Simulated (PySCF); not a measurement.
Work out the structure from these simulated measurements.

Formula: C8H20O2Si.

* XPS: Si2p3/2 106.6, C1s 289.8 (×2), C1s 290.3 (×2), C1s 290.4 (×2), C1s 291.9 (×2), O1s 537.3 (×2), Si1s 1846.6 eV [ΔSCF SCAN, pcX-2 on the ionised atom, pcseg-1 elsewhere, spin-free X2C, 2p3/2 from a spin–orbit splitting computed afterwards within the 2p shell]
* UV, strongest line: among the 10 lowest singlet transitions: S10 at 7.73 eV (160 nm, f = 0.016) [TDDFT B3LYP/def2-SVPD]
* 1H NMR: chemical shifts (computed TMS as zero) by class: 3.82 (4 H), 1.23 (6 H), 1.11 (6 H), 0.69 (4 H) ppm [GIAO KT2/pcSseg-1]
* UV, first state: lowest singlet excitation: 6.56 eV (189 nm, f = 0.002) [TDDFT B3LYP/def2-SVPD]
* 13C NMR: chemical shifts (computed TMS as zero) by class: 60.7 (2 C), 20.4 (2 C), 10.1 (2 C), 9.3 (2 C) ppm [GIAO KT2/pcSseg-1]
* Rotational structure: rotational constants A, B, C: 0.866, 0.648, 0.526 GHz [PBE0-D3(BJ)/def2-SVP]
* Polarisability: 131.5 au [B3LYP/def2-SVPD]
* Dipole: 1.39 D [B3LYP/def2-SVPD]

Gas-phase values; electronic properties from PySCF, density fitting. Levels stand in brackets. NMR shifts are as computed; neighbouring signals can stand in another order in a measured spectrum. Geometry: PBE0-D3(BJ)/def2-SVP, one conformer, isolated molecule. NMR classes are plain means over equivalent atoms (diastereotopic ones count apart unless rotation or inversion swaps them), as if these changed places fast.

**Question.** Give a SMILES that accounts for the data.

**Answer.** 8 carbons fall into 4 classes; from least to most shielded: carbon bonded to C, O and 2 H (60.7 ppm, 2 C), carbon bonded to C and 3 H (20.4 ppm, 2 C), carbon bonded to C and 3 H (10.1 ppm, 2 C), carbon bonded to C, Si and 2 H (9.3 ppm, 2 C). Hydrogen classes from least to most shielded: 4 H on 2 like atoms (carbon bonded to C, O and 2 H) (3.82 ppm), 6 H on 2 like atoms (carbon bonded to C and 3 H) (1.23 ppm), 6 H on 2 like atoms (carbon bonded to C and 3 H) (1.11 ppm, a mean of values up to 0.6 ppm apart in this geometry), 4 H on 2 like atoms (carbon bonded to C, Si and 2 H) (0.69 ppm). The core levels belong to: Si2p3/2 106.6 eV, silicon bonded to 2 C and 2 O; C1s 289.8 eV, carbon bonded to C, Si and 2 H; C1s 290.3 eV, carbon bonded to C and 3 H; C1s 290.4 eV, carbon bonded to C and 3 H; C1s 291.9 eV, carbon bonded to C, O and 2 H; O1s 537.3 eV, oxygen bonded to C and Si; Si1s 1846.6 eV, silicon bonded to 2 C and 2 O. One atom of each topological class was ionised and stands for its class. The optimised geometry has point group C1 and is an asymmetric top. Structure: `CCO[Si](CC)(CC)OCC` (SiEt2(OEt)2). Computed isomers that give other values at the same levels: `CC(C)O[Si](C)(C)OC(C)C` (core binding energies: Si2p3/2 106.7, C1s 289.8 (×2), C1s 290.4 (×4), C1s 291.9 (×2), O1s 537.2 (×2), Si1s 1846.8 eV). The assignments are read from this structure; whether some other isomer fits the data as well wasn't checked.

Cost: 5 timed runs behind this (inputs of 31 atoms) took 1.8 to 5.8 min of wall time each (median 3.3 min), on 2 threads of AMD EPYC 7R43. Among them: KT2/pcSseg-1 NMR shielding, 1.9 min; TDDFT B3LYP/def2-SVPD, 3.3 min; PBE0-D3(BJ)/def2-SVP geometry optimisation, 5.8 min. The times give a sense of scale, and aren't a controlled comparison. The hosts were shared with other jobs.
